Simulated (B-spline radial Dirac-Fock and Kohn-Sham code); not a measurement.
## Form factor and incoherent scattering function of Lr³⁹⁺

System: Lr³⁹⁺, configuration [Kr] 4d10 4f14 5s2 5p2.

The run's input, task.json:

```json
{"items": [{
  "Z": 103,
  "q": 39,
  "cfg": [[1, 0, 2], [2, 0, 2], [2, 1, 6], [3, 0, 2], [3, 1, 6], [3, 2, 10], [4, 0, 2], [4, 1, 6], [4, 2, 10], [4, 3, 14], [5, 0, 2], [5, 1, 2]],
  "A": 266,
  "rrms": 5.9465,
  "do": ["scatter"],
  "s": [0.0, 0.05, 0.1, 0.15, 0.2, 0.25, 0.3, 0.35, 0.4, 0.45, 0.5, 0.6, 0.7, 0.8, 0.9, 1.0, 1.1, 1.2, 1.4, 1.6, 1.8, 2.0, 2.5, 3.0, 3.5, 4.0, 5.0, 6.0],
  "pz": [0, 0.1, 0.14, 0.2, 0.29, 0.42, 0.59, 0.85, 1.2, 1.7, 2.5, 3.5, 5.0, 7.2, 10.0, 15.0, 21.0, 30.0, 43.0, 61.0, 87.0],
  "hv_scatter": [1000, 8047.8, 10000, 30000, 100000, 200000, 500000, 1000000]
}]}
```

Command: `python xray_run.py task.json out`

Level of theory: relativistic Hartree-Fock (Dirac-Fock) wave functions, averaged over the configuration; a radial finite-basis atomic code. f₀ is the Fourier transform of the spherical electron density, S the Waller-Hartree incoherent function, and s = sin θ/λ.

```csv
s (Å⁻¹),f₀,S
0,64.000,0.000
0.05,63.917,0.071
0.1,63.669,0.280
0.15,63.261,0.623
0.2,62.696,1.090
0.25,61.983,1.669
0.3,61.130,2.346
0.35,60.150,3.106
0.4,59.053,3.932
0.45,57.853,4.810
0.5,56.563,5.726
0.6,53.770,7.622
0.7,50.782,9.543
0.8,47.703,11.440
0.9,44.621,13.285
1,41.607,15.069
1.1,38.717,16.785
1.2,35.988,18.434
1.4,31.095,21.525
1.6,26.995,24.348
1.8,23.647,26.930
2,20.968,29.318
2.5,16.502,34.704
3,13.971,39.394
3.5,12.204,43.246
4,10.654,46.246
5,7.972,50.460
6,6.194,53.376
```

f₀ starts at the number of electrons, 64, and has fallen to half at s ≈ 1.36 Å⁻¹. The sum of ⟨r²⟩ over the electrons is 4.505 bohr².

Values without a named source are computed, but for edge energies of neutral atoms, which are taken from tables.
